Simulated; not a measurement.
Harmonic frequencies (cm⁻¹) at PBE0-D4/def2-TZVP from the program: 67, 85, 150, 176, 194, 262, 298, 352, 390, 503, 706, 731, 779, 852, 900, 934, 1144, 1184, 1215, 1482, 1494, 1498, 1573, 2216, 2715, 3017, 3081, 3122, 3603, 3702.

Each molecule was computed in one conformer, which needn't be the lowest.

Which molecule is it?
A. `CO[SiH](N)S`
B. `NCS[SiH2]O`
C. `C=N[CH](O)[GeH3]`
D. `C[Si](N)(O)S`

A.

Wall times of runs on species here: PBE0-D4/def2-TZVP vibrational analysis (4 runs), 72 s to 2.6 min each. They ran on 4 threads of various AMD EPYC, Arm Neoverse and Intel Xeon processors. Shared hosts; development build.
